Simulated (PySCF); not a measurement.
Computed NMR parameters against published values

Geometry:
| atom | x (Å) | y (Å) | z (Å) |
| --- | --- | --- | --- |
| O1 | 1.366 | 0.900 | -1.763 |
| N2 | 1.837 | 0.649 | -0.676 |
| O3 | 3.018 | 0.656 | -0.410 |
| C4 | 0.893 | 0.244 | 0.424 |
| C5 | 0.384 | -1.177 | 0.131 |
| C6 | -0.989 | -0.975 | -0.497 |
| C7 | -1.551 | 0.199 | 0.295 |
| C8 | -0.352 | 1.140 | 0.463 |
| H9 | 1.506 | 0.292 | 1.320 |
| H10 | 0.286 | -1.696 | 1.088 |
| H11 | 1.083 | -1.751 | -0.479 |
| H12 | -0.882 | -0.704 | -1.550 |
| H13 | -1.610 | -1.871 | -0.439 |
| H14 | -2.393 | 0.688 | -0.196 |
| H15 | -1.900 | -0.147 | 1.273 |
| H16 | -0.391 | 1.720 | 1.385 |
| H17 | -0.307 | 1.842 | -0.370 |

The experiment to reproduce: δ 13C C4 87.0; C5/C8 32.6; C6/C7 24.8 ppm (measured; solution, not stated per compound (mostly CDCl3 or CCl4); Pretsch, Buehlmann, Badertscher, Structure Determination of Organic Compounds, 4th ed. (2009)).

- PBE0-D3(BJ)/def2-TZVP structure
- B97-2/pcSseg-2 with gauge-including orbitals
- run in PySCF
- no solvent model, fast rotation and ring inversion assumed for equivalent nuclei, non-relativistic, a single conformation

(1) Set the calculated values beside the experiment.

(2) How far are the unscaled 13C shifts from the references?

Results:

(1) 
Reference values: measured (solution, not stated per compound (mostly CDCl3 or CCl4); Pretsch, Buehlmann, Badertscher, Structure Determination of Organic Compounds, 4th ed. (2009)).
```tsv
atoms	quantity	reference	computed	computed, scaled
C4	δ 13C	87.0	91.1	85.9
C5/C8	δ 13C	32.6	38.1	34.7
C6/C7	δ 13C	24.8	30.8	27.6
```

Computed shifts are σ(ref) − σ with the named reference compound (TMS for H and C) calculated as an isolated molecule at the same level. The measured values may be among those fitted. Empirical linear scaling, fitted to shifts measured mostly in CDCl3 for H and C (δ vs TMS): 13C (scatter 2.0 ppm rms, 2.1 ppm with the 3 outliers that the fit left out). Occasional misses reach two or three times the rms, and more in compound classes unlike the fitted ones.

(2) Mean signed difference +5.20 ppm, mean absolute 5.20 ppm over 3 comparisons; the largest is +6.0 ppm at C6/C7 (sp3 CH2 in a ring).

The B97-2/pcSseg-2 NMR shielding run behind this (17 atoms in its input) took 3.9 min (wall time) on 2 threads of Intel Xeon at 2.5 GHz, with a peak memory of 2.8 GiB. The host was shared with other jobs, which can slow a run.
